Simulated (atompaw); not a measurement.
# Pseudopotential generation for neptunium: PAW (atompaw), LDA (PW92), scalar-relativistic.

Np (Z = 93), PAW, made with atompaw 4.2.0.5 (LDA (PW92), scalar-relativistic). Core [Xe] 4f14 5d10, reference 5f4 6s2 6p6 6d1 7s1 7p1. Waves: 6s (bound): rc 2.00 bohr; 7s (bound): rc 2.70 bohr; 6p (bound): rc 2.70 bohr; 7p (bound): rc 2.70 bohr; 6d (bound): rc 2.70 bohr; 6d channel at 0.7 Ry: rc 2.60 bohr; 5f (bound): rc 2.70 bohr; 5f channel at 4.55 Ry: rc 1.45 bohr. Local part: troulliermartins scheme with l = 4 at 0 Ry, radius 1.95 bohr. Core correction: smooth core density matched at 1.75 bohr. Augmentation charge: sinc compensation charge, radius 2.25 bohr; PAW radius 2.70 bohr; waves and projectors: custom rrkj gramschmidtortho.

**Question.** Does the generator finish with these settings?

**Answer.** No. atompaw 4.2.0.5 stopped with "atompaw: The overlap operator has at least one negative eigenvalue!": the overlap operator built from these waves and projectors is not positive definite.

The atompaw run behind this lasted 14 s of wall time on one thread (processor not recorded).
